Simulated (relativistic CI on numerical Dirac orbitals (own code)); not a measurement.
## Energy levels of Pa³⁶⁺

Computed by Dirac-Coulomb-Breit CI, separate exchange-only KLI orbitals for each configuration, model QED (radiative potential, 1s self-energy scaled to tabulated hydrogen-like ionisation energies), unscaled Slater integrals (own radial code, finite nucleus).

CI space (outside the closed core [Ar] 3d10): 4s²4p⁶4d¹⁰4f⁹, 4s²4p⁶4d⁹4f¹⁰, 4s²4p⁶4d¹⁰4f⁸5s, 4s²4p⁶4d⁸4f¹¹, 4s²4p⁶4d¹⁰4f⁷5s², 4s²4p⁶4d¹⁰4f⁸5p, 4s²4p⁵4d¹⁰4f¹⁰, 4s²4p⁶4d¹⁰4f⁸5d, 4s4p⁶4d¹⁰4f¹⁰, 4p⁶4d¹⁰4f¹¹, 4s4p⁵4d¹⁰4f¹¹. Levels of other configurations are missing.

The lowest level is 4s²4p⁶4d¹⁰4f⁹ ⁶H°15/2, with 46 % of that term; Hund's rules for 4s²4p⁶4d¹⁰4f⁹ give ⁶H° with J = 15/2, in agreement.

```tsv
No.	Configuration	Term	J	E (cm⁻¹)	%	Next component (%)
1	4s²4p⁶4d¹⁰4f⁹	⁶H°	15/2	0.0	46	35 ⁴I°
2	4s²4p⁶4d¹⁰4f⁹	⁴F°	9/2	28414.1	41	17 ²G°
3	4s²4p⁶4d¹⁰4f⁹	⁴G°	11/2	36360.6	41	23 ⁶F°
4	4s²4p⁶4d¹⁰4f⁹	⁴D°	3/2	53500.0	28	26 ²P°
5	4s²4p⁶4d¹⁰4f⁹	⁶H°	13/2	73446.4	68	23 ⁴I°
6	4s²4p⁶4d¹⁰4f⁹	²D°	5/2	83339.8	25	20 ²F°
7	4s²4p⁶4d¹⁰4f⁹	²F°	7/2	87341.4	26	18 ⁴D°
8	4s²4p⁶4d¹⁰4f⁹	⁶H°	15/2	92349.0	33	23 ²K°
9	4s²4p⁶4d¹⁰4f⁹	⁶F°	11/2	92482.0	43	22 ⁴G°
10	4s²4p⁶4d¹⁰4f⁹	⁴F°	7/2	99064.7	30	25 ⁴G°
11	4s²4p⁶4d¹⁰4f⁹	⁶F°	9/2	99497.3	28	26 ⁶H°
12	4s²4p⁶4d¹⁰4f⁹	⁴D°	1/2	114915.0	50	32 ⁶F°
13	4s²4p⁶4d¹⁰4f⁹	⁶F°	5/2	117255.7	38	35 ⁴D°
14	4s²4p⁶4d¹⁰4f⁹	⁴K°	17/2	117850.6	48	24 ⁴L°
15	4s²4p⁶4d¹⁰4f⁹	⁴M°	21/2	123705.2	64	31 ²N°
16	4s²4p⁶4d¹⁰4f⁹	⁴L°	19/2	125550.7	52	22 ²M°
17	4s²4p⁶4d¹⁰4f⁹	⁴H°	13/2	137216.6	30	19 ⁴K°
18	4s²4p⁶4d¹⁰4f⁹	⁶H°	5/2	137350.7	24	24 ⁴P°
19	4s²4p⁶4d¹⁰4f⁹	²H°	11/2	141744.8	22	22 ²I°
20	4s²4p⁶4d¹⁰4f⁹	²H°	9/2	142953.9	25	15 ²G°
21	4s²4p⁶4d¹⁰4f⁹	⁴P°	3/2	147598.3	33	18 ⁶P°
22	4s²4p⁶4d¹⁰4f⁹	⁶P°	7/2	151897.3	32	28 ⁴D°
23	4s²4p⁶4d¹⁰4f⁹	²K°	15/2	155877.7	35	20 ⁴I°
24	4s²4p⁶4d¹⁰4f⁹	²H°	9/2	159192.8	34	24 ²G°
25	4s²4p⁶4d¹⁰4f⁹	⁶H°	11/2	160349.3	42	17 ⁴I°
26	4s²4p⁶4d¹⁰4f⁹	⁴F°	3/2	164720.4	46	31 ²D°
27	4s²4p⁶4d¹⁰4f⁹	⁴G°	7/2	165619.4	35	21 ²F°
28	4s²4p⁶4d¹⁰4f⁹	⁴F°	5/2	167247.1	28	27 ²F°
29	4s²4p⁶4d¹⁰4f⁹	⁶F°	9/2	175801.9	35	26 ⁴F°
30	4s²4p⁶4d¹⁰4f⁹	⁴G°	11/2	177817.4	32	22 ⁴H°
31	4s²4p⁶4d¹⁰4f⁹	²I°	13/2	179377.6	41	26 ²K°
32	4s²4p⁶4d¹⁰4f⁹	⁴I°	15/2	190599.2	29	26 ⁴M°
33	4s²4p⁶4d¹⁰4f⁹	²L°	17/2	191108.5	40	20 ⁴L°
34	4s²4p⁶4d¹⁰4f⁹	⁴F°	5/2	192412.1	25	24 ⁶F°
35	4s²4p⁶4d¹⁰4f⁹	²F°	7/2	192878.9	35	30 ⁶F°
36	4s²4p⁶4d¹⁰4f⁹	⁶F°	3/2	195027.6	48	21 ²P°
37	4s²4p⁶4d¹⁰4f⁹	⁴H°	13/2	197456.3	29	27 ⁴I°
38	4s²4p⁶4d¹⁰4f⁹	⁴H°	11/2	203771.5	25	19 ⁴I°
39	4s²4p⁶4d¹⁰4f⁹	⁴G°	9/2	205640.1	31	23 ²H°
40	4s²4p⁶4d¹⁰4f⁹	⁴K°	17/2	205960.7	40	35 ⁴M°
41	4s²4p⁶4d¹⁰4f⁹	²G°	7/2	207291.3	23	22 ⁴H°
42	4s²4p⁶4d¹⁰4f⁹	⁴M°	19/2	208433.5	69	15 ⁴L°
43	4s²4p⁶4d¹⁰4f⁹	²I°	13/2	209416.9	32	23 ⁴I°
44	4s²4p⁶4d¹⁰4f⁹	⁶P°	5/2	210835.1	29	27 ⁶H°
45	4s²4p⁶4d¹⁰4f⁹	⁴P°	1/2	212049.7	67	27 ⁶F°
```

Energies count from the lowest computed level; ° marks odd parity.

The mean weight of the leading LS term, summed over parents, in these 45 levels is 37 %, and that of the leading jj configuration (from the same eigenvectors) 79 %, so jj coupling describes them better and the LS labels are nominal.

At this charge energies of transitions that change n are usually good to better than 1 %, and those within a shell (Δn = 0) to a few per cent. Terms inside the open d or f shell come out 10 to 20 % too wide with unscaled integrals.

LS names give the leading component of a level, which can be under half, so a name can repeat, a term be missing and a line seem to break the LS rules.

Run time: the calculation behind this took 9.2 s on one thread (processor not recorded).
